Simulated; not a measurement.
Cartesian coordinates (Å):
```xyz
8

B     -0.5982     0.7572    -0.1698
C      0.9081     0.6175    -0.2922
C      0.5223    -0.6479    -0.0212
N     -0.8386    -0.6856    -0.4489
H     -1.3345     1.5202     0.3628
H      1.8408     1.1121    -0.0975
H      0.9828    -1.4580     0.5384
H     -1.4826    -1.2156     0.1283
```
Charge 0, multiplicity 1.

Calculation: frozen-core CCSD(T)/cc-pVTZ // CAM-B3LYP-D3(BJ)/def2-TZVP.

```yaml
HF energy: -157.19806 Ha
MP2 correlation energy: -0.61970 Ha
```

Estimate the CCSD correlation energy, the (T) correction, the total energy and the T1 diagnostic.


| Item | Result |
|---|---|
| CCSD correlation energy | -0.64215 Ha |
| (T) correction | -0.03117 Ha |
| CCSD(T) total energy | -157.87138 Ha |
| T1 diagnostic | 0.014 |
